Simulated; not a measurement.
The gradient vanishes at this geometry of PtO2 (point group C2v).

```xyz
3

Pt    -0.0067    -0.0182    -0.3656
O      1.6406    -0.0016     0.1535
O     -1.6340     0.0198     0.2121
```
Charge 0, spin multiplicity 3.

A frequency calculation with CAM-B3LYP/def2-TZVP with def2 ECPs, unrestricted as run follows. What does it show?

Minimum. Vibrational wavenumbers (cm⁻¹): 125, 923, 926. At this level the state lies 107.6 kJ/mol above the end found at multiplicity 1. At this point <S²> = 2.04. Spin–orbit coupling is left out, which matters for heavy atoms.
